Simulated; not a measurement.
## Molecular dynamics of CH$_{10}$GeSi

Input:

```yaml
crystal:
  periodic: [false, false, false]
  atoms:
    - { symbol: Ge, position_ang: [0.159087, -0.082361, 0.085642] }
    - { symbol: C, position_ang: [-0.26218, 0.159397, 2.310875] }
    - { symbol: H, position_ang: [-1.34983, 0.288926, 2.233077] }
    - { symbol: H, position_ang: [-0.032396, -0.474159, 3.187626] }
    - { symbol: H, position_ang: [0.263205, 1.118513, 2.415699] }
    - { symbol: H, position_ang: [1.617548, 0.196054, -0.294311] }
    - { symbol: H, position_ang: [-0.59304, 1.299572, 0.005547] }
    - { symbol: H, position_ang: [-0.689808, -1.056707, -0.747662] }
    - { symbol: Si, position_ang: [1.209378, -2.633451, 0.964632] }
    - { symbol: H, position_ang: [0.15637, -3.712789, 1.016848] }
    - { symbol: H, position_ang: [1.97497, -2.886577, -0.309849] }
    - { symbol: H, position_ang: [2.172725, -2.952089, 2.082849] }
    - { symbol: H, position_ang: [0.319069, -0.86233, 1.651527] }
basis:
  gaussian: { orbitals: def2-SVP }
hamiltonian:
  xc: pbe0
  dispersion: d4
md:
  timestep: 0.5
  n_steps: 200
  ensemble: nve
  temperature: 100.0
  initial_velocities: maxwell_boltzmann
  seed: 3991
```

Launched with:

```bash
$ dft run input.yaml --threads 4 --pin off --max-ram 5120MiB --backend cpu --events-out ev --progress --plain --runs-dir out
```

It starts at the highest image of a converged band. Of that band: Neighbouring images differ by up to 2.9 eV, so the band resolves the path poorly. A vibrational analysis at the climbing image gives one clearly imaginary mode, 1566i cm⁻¹: a first-order saddle point.

Output, in part (step lines, the closing report, with atoms numbered from 0):

```
md step     0: t =     0.00 fs  T =   100.0 K  F+E_penalty+E_count = -65569.49088207 eV  E_kin = 0.142186 eV  conserved = -65569.34869607 eV  (26 SCF iters)
md step     1: t =     0.50 fs  T =    98.3 K  F+E_penalty+E_count = -65569.48837384 eV  E_kin = 0.139712 eV  conserved = -65569.34866225 eV  (23 SCF iters)
md step     2: t =     1.00 fs  T =    93.3 K  F+E_penalty+E_count = -65569.48127315 eV  E_kin = 0.132699 eV  conserved = -65569.34857432 eV  (23 SCF iters)
md step     3: t =     1.50 fs  T =    86.2 K  F+E_penalty+E_count = -65569.47095957 eV  E_kin = 0.122505 eV  conserved = -65569.34845475 eV  (23 SCF iters)
md step     4: t =     2.00 fs  T =    78.1 K  F+E_penalty+E_count = -65569.45931256 eV  E_kin = 0.110980 eV  conserved = -65569.34833291 eV  (23 SCF iters)
md step     5: t =     2.50 fs  T =    70.3 K  F+E_penalty+E_count = -65569.44825002 eV  E_kin = 0.100014 eV  conserved = -65569.34823617 eV  (23 SCF iters)
md step     6: t =     3.00 fs  T =    64.1 K  F+E_penalty+E_count = -65569.43929816 eV  E_kin = 0.091115 eV  conserved = -65569.34818288 eV  (23 SCF iters)
md step     7: t =     3.50 fs  T =    59.9 K  F+E_penalty+E_count = -65569.43330373 eV  E_kin = 0.085126 eV  conserved = -65569.34817782 eV  (23 SCF iters)
[... lines left out ...]
Total energy: -65572.61790696 eV, -2409.7492613641 hartree
Atom 0 at    -0.071882     0.357381     0.193831 Å, force     0.509891    -0.608047    -0.610490 eV/Å
Atom 1 at    -0.842301     1.416025     1.567401 Å, force    -0.581818     1.080618     0.873590 eV/Å
Atom 2 at    -1.584004     2.178062     1.266698 Å, force    -0.105081    -0.430161    -0.194480 eV/Å
Atom 3 at    -1.289564     0.743410     2.313472 Å, force    -0.077968     0.141922     0.042863 eV/Å
Atom 4 at    -0.075021     2.015820     2.069101 Å, force     0.275586    -0.111247     0.155237 eV/Å
Atom 5 at     1.451026     0.307678     0.430805 Å, force     0.070554     0.102564    -0.198439 eV/Å
Atom 6 at    -0.403191     0.846213    -1.238332 Å, force     0.074054    -0.103631     0.164772 eV/Å
Atom 7 at    -0.523151    -1.095341     0.420474 Å, force    -0.154380    -0.094370    -0.229186 eV/Å
Atom 8 at     1.998092    -4.205941     1.065426 Å, force    -1.629073    -0.091451    -1.079280 eV/Å
Atom 9 at     0.510791    -4.205183     1.285487 Å, force     0.157507     0.080804     0.125782 eV/Å
Atom 10 at     2.385432    -2.915125     0.518029 Å, force     0.249782     0.583677    -0.436474 eV/Å
Atom 11 at     2.248887    -5.343570     0.171741 Å, force     0.254282    -0.244354    -0.443562 eV/Å
Atom 12 at     2.697076    -4.419210     2.259140 Å, force     0.956664    -0.306324     1.829669 eV/Å
Dipole moment:    -0.048159     0.139042     0.102743 e Å
```

The steps, from the saved trajectory:

```json
{"time (fs)": "0", "T (K)": "100", "potential energy less start (eV)": "0.000", "conserved less start (meV/atom)": "0.00"}
{"time (fs)": "3", "T (K)": "64", "potential energy less start (eV)": "0.052", "conserved less start (meV/atom)": "0.04"}
{"time (fs)": "6", "T (K)": "60", "potential energy less start (eV)": "0.057", "conserved less start (meV/atom)": "0.02"}
{"time (fs)": "9", "T (K)": "57", "potential energy less start (eV)": "0.062", "conserved less start (meV/atom)": "0.02"}
{"time (fs)": "12", "T (K)": "39", "potential energy less start (eV)": "0.087", "conserved less start (meV/atom)": "0.05"}
{"time (fs)": "15", "T (K)": "102", "potential energy less start (eV)": "-0.003", "conserved less start (meV/atom)": "0.05"}
{"time (fs)": "18", "T (K)": "368", "potential energy less start (eV)": "-0.378", "conserved less start (meV/atom)": "0.16"}
{"time (fs)": "21", "T (K)": "1013", "potential energy less start (eV)": "-1.309", "conserved less start (meV/atom)": "-0.84"}
{"time (fs)": "24", "T (K)": "608", "potential energy less start (eV)": "-0.718", "conserved less start (meV/atom)": "0.35"}
{"time (fs)": "27", "T (K)": "1276", "potential energy less start (eV)": "-1.676", "conserved less start (meV/atom)": "-0.28"}
{"time (fs)": "30", "T (K)": "811", "potential energy less start (eV)": "-1.008", "conserved less start (meV/atom)": "0.16"}
{"time (fs)": "33", "T (K)": "1402", "potential energy less start (eV)": "-1.853", "conserved less start (meV/atom)": "-0.13"}
{"time (fs)": "36", "T (K)": "1334", "potential energy less start (eV)": "-1.757", "conserved less start (meV/atom)": "-0.21"}
{"time (fs)": "39", "T (K)": "1894", "potential energy less start (eV)": "-2.564", "conserved less start (meV/atom)": "-1.02"}
{"time (fs)": "42", "T (K)": "1519", "potential energy less start (eV)": "-2.017", "conserved less start (meV/atom)": "0.09"}
{"time (fs)": "45", "T (K)": "1381", "potential energy less start (eV)": "-1.820", "conserved less start (meV/atom)": "0.08"}
{"time (fs)": "48", "T (K)": "1868", "potential energy less start (eV)": "-2.515", "conserved less start (meV/atom)": "-0.11"}
{"time (fs)": "51", "T (K)": "1820", "potential energy less start (eV)": "-2.451", "conserved less start (meV/atom)": "-0.37"}
{"time (fs)": "54", "T (K)": "1984", "potential energy less start (eV)": "-2.686", "conserved less start (meV/atom)": "-0.50"}
{"time (fs)": "57", "T (K)": "2083", "potential energy less start (eV)": "-2.820", "conserved less start (meV/atom)": "-0.05"}
{"time (fs)": "60", "T (K)": "1808", "potential energy less start (eV)": "-2.428", "conserved less start (meV/atom)": "0.06"}
{"time (fs)": "63", "T (K)": "1960", "potential energy less start (eV)": "-2.644", "conserved less start (meV/atom)": "0.04"}
{"time (fs)": "66", "T (K)": "2307", "potential energy less start (eV)": "-3.144", "conserved less start (meV/atom)": "-0.48"}
{"time (fs)": "69", "T (K)": "1637", "potential energy less start (eV)": "-2.179", "conserved less start (meV/atom)": "0.52"}
{"time (fs)": "72", "T (K)": "2112", "potential energy less start (eV)": "-2.866", "conserved less start (meV/atom)": "-0.40"}
{"time (fs)": "75", "T (K)": "1638", "potential energy less start (eV)": "-2.187", "conserved less start (meV/atom)": "0.04"}
{"time (fs)": "78", "T (K)": "1435", "potential energy less start (eV)": "-1.896", "conserved less start (meV/atom)": "0.11"}
{"time (fs)": "81", "T (K)": "1865", "potential energy less start (eV)": "-2.509", "conserved less start (meV/atom)": "-0.03"}
{"time (fs)": "84", "T (K)": "2056", "potential energy less start (eV)": "-2.788", "conserved less start (meV/atom)": "-0.53"}
{"time (fs)": "87", "T (K)": "1861", "potential energy less start (eV)": "-2.506", "conserved less start (meV/atom)": "-0.16"}
{"time (fs)": "90", "T (K)": "2067", "potential energy less start (eV)": "-2.798", "conserved less start (meV/atom)": "-0.13"}
{"time (fs)": "93", "T (K)": "1697", "potential energy less start (eV)": "-2.269", "conserved less start (meV/atom)": "0.09"}
{"time (fs)": "96", "T (K)": "1876", "potential energy less start (eV)": "-2.525", "conserved less start (meV/atom)": "0.06"}
{"time (fs)": "99", "T (K)": "2372", "potential energy less start (eV)": "-3.236", "conserved less start (meV/atom)": "-0.44"}
```

The run went to its last step. The conserved energy stayed within 1.1 meV per atom of its start (net change -0.63 meV per atom), so the integration is sound. The kinetic energy rose, since the run started high on the potential surface and went downhill. It ends in pieces (CH6Ge + H4Si), so much of that is their flight and rotation, not heat. A run of 0.1 ps of so small a system gives no equilibrium averages. The orbitals stay closed-shell, which can raise the energy where a bond breaks towards radicals; this wasn't checked here.

Between its relaxed ends the band would form Ge1–Si9, C2–H13 and break Ge1–C2, Si9–H13. These pairs go: Ge1–Si9 2.90 → 5.09 Å, C2–H13 1.35 → 6.86 Å, Ge1–C2 2.28 → 1.90 Å, Si9–H13 2.10 → 1.40 Å. In the last frame they stand as before the step (other bonds may differ from the relaxed reactants and products). These pairs come and go: their bonding changes 11 times, last at 97 of 100 fs, so the outcome isn't settled. Also parted: Ge1–H13 1.76 → 5.89 Å. It ends as CH6Ge + H4Si. Pairs count as bonded within 1.25 times the sum of covalent radii (0.12 Å more for H–H).

Last frame:

```xyz
13
Properties=species:S:1:pos:R:3
Ge -0.072 0.357 0.194
C -0.842 1.416 1.567
H -1.584 2.178 1.267
H -1.290 0.743 2.313
H -0.075 2.016 2.069
H 1.451 0.308 0.431
H -0.403 0.846 -1.238
H -0.523 -1.095 0.420
Si 1.998 -4.206 1.065
H 0.511 -4.205 1.286
H 2.385 -2.915 0.518
H 2.249 -5.344 0.172
H 2.697 -4.419 2.259
```

Time of the run: 5.4 min on 4 threads of Arm Neoverse V1, on a shared host, peak memory 0.28 GiB.
